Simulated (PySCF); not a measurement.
# Computed NMR parameters against published values

Mapped SMILES: `[CH2:1]=[CH:2][c:3]1[cH:4][cH:5][cH:6][cH:7][n:8]1` (H(Xn): hydrogen on atom n). Ha(C1) is cis to C3; Hb(C1) is trans to C3.

Published estimates (parent shift plus substituent increments) and measurements: δ ¹³C C3 155.7; C7 149.5; C5 137.0; C4 122.4; C6 121.2; δ ¹H H(C7) 8.47; H(C5) 7.48; H(C4) 7.18; H(C6) 7.02 ppm (estimated from measurements, as parent shift plus tabulated substituent increment; solution, not stated per compound (mostly CDCl3 or CCl4); Pretsch, Buehlmann, Badertscher, Structure Determination of Organic Compounds, 4th ed. (2009)).
δ ¹H H(C2) 6.84; Ha(C1) 6.22; Hb(C1) 5.45 ppm (measured; solution, not stated per compound (mostly CDCl3 or CCl4); Pretsch, Buehlmann, Badertscher, Structure Determination of Organic Compounds, 4th ed. (2009)).

- geometry from GFN2-xTB
- σ from GIAO-PBE0/pcSseg-1
- run in PySCF 2.14
- non-relativistic Hamiltonian, one conformer, in vacuum

Question: What does the calculation give, and how does it compare?

Answer: 
Reference values: estimated from measurements, as parent shift plus tabulated substituent increment (solution, not stated per compound (mostly CDCl3 or CCl4); Pretsch, Buehlmann, Badertscher, Structure Determination of Organic Compounds, 4th ed. (2009)).
```tsv
atoms	quantity	reference	computed	computed, scaled
C3	δ ¹³C	155.7	160.4	154.1
C7	δ ¹³C	149.5	155.4	149.3
C5	δ ¹³C	137.0	142.7	136.9
C4	δ ¹³C	122.4	128.3	122.8
C6	δ ¹³C	121.2	126.8	121.4
H(C7)	δ ¹H	8.47	8.92	8.51
H(C5)	δ ¹H	7.48	7.90	7.54
H(C4)	δ ¹H	7.18	7.19	6.87
H(C6)	δ ¹H	7.02	7.22	6.90
```

Reference values: measured (solution, not stated per compound (mostly CDCl3 or CCl4); Pretsch, Buehlmann, Badertscher, Structure Determination of Organic Compounds, 4th ed. (2009)).
| atoms | quantity | reference | computed | computed, scaled |
| --- | --- | --- | --- | --- |
| H(C2) | δ ¹H | 6.84 | 6.88 | 6.58 |
| Ha(C1) | δ ¹H | 6.22 | 7.49 | 7.16 |
| Hb(C1) | δ ¹H | 5.45 | 5.89 | 5.64 |

Computed shifts are σ(ref) − σ with the named reference compound (TMS for H and C) calculated as an isolated molecule at the same level. The measured values may be among those fitted. Expected solution values come from regression of measured δ (H and C: mostly CDCl3, vs TMS) on computed σ: ¹³C: δ = 179.97 − 0.974σ (rms 2.1 ppm, 958 shifts, 2.3 ppm with the 13 outliers that the fit left out); ¹H: δ = 30.01 − 0.943σ (rms 0.17 ppm, 504 shifts, 0.18 ppm with the 4 outliers that the fit left out). Occasional misses reach two or three times the rms, and more in compound classes unlike the fitted ones.

Question: How far are the unscaled ¹³C shifts from the references?

Answer: Mean signed difference +5.56 ppm, mean absolute 5.56 ppm over 5 comparisons; the largest is +5.9 ppm at C7 (aromatic CH next to a ring nitrogen).

Question: How far are the unscaled ¹H shifts from the references?

Answer: Mean signed difference +0.40 ppm, mean absolute 0.40 ppm over 7 comparisons; the largest is +1.27 ppm at Ha(C1) (hydrogen on a terminal =CH2 carbon).

Run time: the PBE0/pcSseg-1 NMR shielding run behind this (15 atoms in its input) took 15 s (wall time) on one thread (processor not recorded).
